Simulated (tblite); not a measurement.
Level: GFN2-xTB in tblite, geometry and Hessian alike; calculated harmonic values, unscaled, isolated species. The method is semi-empirical: single wavenumbers can be off by several per cent or more. Modes of hydrogen on silicon can be 10 to 20 % off. One conformer each. Open shells enter through the occupations alone, without spin polarisation, and single modes of such species can be off by tens of per cent. Thermal functions are those of the rigid rotor and harmonic oscillator, without mixing of conformers.

Question: Order these by their heat capacity Cp at 298.15 K, highest first (cal/(mol K)).
A. `Cc1occc1[SiH2]O`
B. `C[S@+](CF)[C@H](F)CF`
C. `C[C@@H](F)[CH][S@](C)=O` [radical]
D. `FC(F)Oc1n[c]no1` [radical]
E. `S=P1(N2CCCC2)CC1`
F. `C[C]1C=NO[CH+]1` [radical]

Answer: E (38.9), B (36.5), A (36.0), C (34.2), D (26.5), F (21.6).

```tsv
SMILES	atoms	mass (u)	symmetry number	modes under 300 cm⁻¹	ZPE (kcal/mol)	S translation (cal/(mol K))	S rotation	S vibration	S spin	S	Cp
S=P1(N2CCCC2)CC1	21	161.04	1	7	108.4	41.2	29.7	30.4	0.0	101.3	38.9
C[S@+](CF)[C@H](F)CF	16	145.03	1	8	72.6	40.9	29.0	31.1	0.0	101.0	36.5
Cc1occc1[SiH2]O	16	128.03	1	7	72.7	40.5	28.8	26.4	0.0	95.7	36.0
C[C@@H](F)[CH][S@](C)=O	15	123.03	1	7	70.2	40.4	28.4	26.9	1.4	97.0	34.2
FC(F)Oc1n[c]no1	10	135.00	1	4	30.8	40.6	28.6	19.1	1.4	89.7	26.5
C[C]1C=NO[CH+]1	11	83.04	1	2	50.5	39.2	25.8	10.6	1.4	77.0	21.6
```

Entropies and Cp are for 298.15 K and 1 bar.

Cost: 4 of the runs behind this (GFN2-xTB harmonic vibrations; inputs of 10 to 16 atoms) took 0.15 to 1.2 s of wall time each, on one thread of various AMD EPYC, Arm Neoverse and Intel Xeon processors. The hosts were shared, so the times are rough.
